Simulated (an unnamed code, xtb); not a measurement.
System: NO (charge -1, triplet). SMILES: [O-][N]
Geometry from a B3LYP-D3(BJ)/def2-TZVP (unnamed code) optimisation:
```
N
O 1 1.2666
```
Charge -1, spin multiplicity 3.

Harmonic wavenumbers from GFN2-xTB (xtb, at its own minimum), cm⁻¹: 1493.

**Question.** Give the harmonic wavenumbers at B3LYP-D3(BJ)/def2-TZVP (unnamed code, finite differences of forces, unscaled).

**Answer.** 1436 cm⁻¹. Zero-point energy 2.1 kcal/mol.

**Question.** From these and the geometry, give the ideal-gas thermochemistry at 298.15 K and 1 atm (rigid rotor, harmonic oscillator).

**Answer.** Point group C∞v, rotational symmetry number 1. Rotational constants 42.18, 42.18 GHz. S(trans) 36.13, S(rot) 11.91, S(vib) 0.02, S(elec, spin only) 2.18, S 50.2 cal/(mol K). H(298) - H(0) 2.08 kcal/mol; G - E(el) -10.8 kcal/mol.
